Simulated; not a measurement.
Consider the ligand exchange at the Si–C bond: `OC[SiH](O)F` + `NBS` → `O[SiH](F)NBS` + CH₃OH.

Computed with an electronic-structure code on PBE0-D4/def2-TZVP structures; ΔE is electronic, products minus reactants. CBS: MP2 limit from def2 TZ/QZ plus the TZ coupled-cluster correction, frozen cores. This one scheme is used for every species. DFT in def2-TZVPP. B3LYP here is the variant with VWN-RPA as its local correlation; programs differ in this. HSE06 is defined as in plane-wave codes. Each species was taken in one conformer, which may not be the lowest.

| level | ΔE (kJ/mol) | difference from CCSD(T)/CBS |
| --- | --- | --- |
| revPBE-D4 | -66.8 | 11.4 |
| BLYP-D4 | -71.1 | 7.1 |
| BHLYP-D4 | -82.7 | -4.5 |
| CAM-B3LYP-D4 | -76.1 | 2.1 |
| PBE-QIDH | -77.8 | 0.4 |
| PBE | -64.0 | 14.2 |
| r2SCAN | -73.0 | 5.2 |
| B3LYP | -73.4 | 4.8 |
| HSE06 | -70.4 | 7.8 |
| HF/def2-SVP | -85.2 | -7.0 |
| HF/def2-TZVPP | -90.1 | -11.9 |
| MP2/def2-TZVPP | -81.4 | -3.2 |
| SCS-MP2/def2-TZVPP | -82.0 | -3.8 |
| MP2/def2-QZVPP | -81.2 | -3.0 |
| SCS-MP2/def2-QZVPP | -81.8 | -3.6 |
| MP2/CBS(def2) | -80.5 | -2.3 |
| CCSD(T)/CBS | -78.2 | 0 |

Largest T1 diagnostic among the species: 0.012.

From r2SCAN to r2SCAN0 (25 % exact exchange), in def2-TZVPP and without D4, ΔE moves by −3.7 kJ/mol. Leaving LDA and LC-ωPBE aside and taking each functional with its dispersion term where it has one, the values, not all of them listed here, spread over 17.3 kJ/mol, from BHLYP-D4 to PBE-D4.

CCSD(T)/CBS has its own doubt, a few kJ/mol and more with outer-core shells, so smaller differences from it don't rank the levels.

Wall times of runs on species here (6 to 11 atoms): BLYP-D4/def2-TZVPP single point (4 runs), 1.2 to 2.6 s each on 2 to 4 threads; CCSD(T)/def2-SVP single point (4 runs), 0.55 to 8.6 s each on 2 to 4 threads; MP2/def2-QZVPP single point (3 runs), 9.5 to 24 s each on 2 to 4 threads; CCSD(T)/def2-QZVPP single point, 87 s on 2 threads. They ran on Arm Neoverse V1 or virtual AMD Turin (where recorded). Some hosts were shared, so the times are rough. The program was a development build.
